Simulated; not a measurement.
The numbers below are computed, except where a source is named.
The hassium ion Hs+, 107 electrons, occupied as [Rn] 5f14 6d5 7s2 (the NIST ground configuration).

Code: a radial shooting solver on a logarithmic mesh with Libxc functionals. Model: Dirac Kohn-Sham, BP86, spin-unpolarised, spherical densities, point nucleus; open shells are shared between the two j in proportion to 2j + 1.

Energy parts (hartree):
| part | energy |
|---|---|
| total | -42968.3351 |
| kinetic | 60020.9828 |
| electron-nucleus | -117786.3928 |
| Hartree | 15455.2791 |
| exchange-correlation | -658.2042 |

Orbitals (lengths in bohr, moments of r in powers of bohr; <r^-3> diverges for s and p1/2):
orbital  occ.  eigenvalue (hartree)  <r^-3>   <1/r>      <r^2>  small-component weight
1s1/2       2             -6413.585       -   173.9  0.0001581                1.90e-01
2s1/2       2             -1280.511       -   45.86   0.002266                4.64e-02
2p1/2       2             -1239.078       -   45.51   0.001494                4.65e-02
2p3/2       4             -913.1236   64350   27.52   0.002647                3.59e-02
3s1/2       2             -339.3807       -   16.13    0.01492                1.62e-02
3p1/2       2             -320.9492       -   15.95    0.01317                1.61e-02
3p3/2       4             -242.7598   17180   11.16    0.01917                1.30e-02
3d3/2       4             -216.3016    3104   11.06    0.01409                1.29e-02
3d5/2       6             -202.4051    2132   10.30    0.01562                1.22e-02
4s1/2       2             -94.94036       -   6.859    0.06738                6.23e-03
4p1/2       2             -86.34812       -   6.717    0.06599                6.11e-03
4p3/2       4             -64.40730    4943   5.086    0.09056                4.91e-03
4d3/2       4             -51.68870   867.3   4.917    0.08660                4.68e-03
4d5/2       6             -48.02978   575.4   4.647    0.09371                4.43e-03
4f5/2       6             -31.30291   154.5   4.427    0.08152                4.08e-03
4f7/2       8             -30.24372   140.9   4.326    0.08468                3.97e-03
5s1/2       2             -23.80087       -   3.144     0.2652                2.30e-03
5p1/2       2             -20.11597       -   3.019     0.2786                2.18e-03
5p3/2       4             -14.03563    1361   2.387     0.3809                1.69e-03
5d3/2       4              -8.85502   212.0   2.177     0.4397                1.46e-03
5d5/2       6              -7.98241   137.5   2.066     0.4778                1.36e-03
6s1/2       2              -4.21724       -   1.356      1.170                6.29e-04
6p1/2       2              -2.99133       -   1.232      1.383                5.33e-04
5f5/2       6              -2.01270   25.04   1.649     0.7393                9.12e-04
6p3/2       4              -1.86083   234.1  0.9601      2.074                3.57e-04
5f7/2       8              -1.84776   22.31   1.604     0.7794                8.72e-04
7s1/2       2              -0.58615       -  0.4915      7.535                9.52e-05
6d3/2       2              -0.57148   19.99  0.6847      4.107                1.81e-04
6d5/2       3              -0.49319   11.91  0.6346      4.748                1.56e-04

The highest occupied level is 6d5/2 at -13.420 eV. Summed over all electrons, <r^2> = 71.84 bohr^2, which gives a Langevin (diamagnetic) susceptibility term of -56.9 x 10^-6 cm^3/mol.

Time and hardware: the calculation behind this took 0.21 s on one thread (processor not recorded).
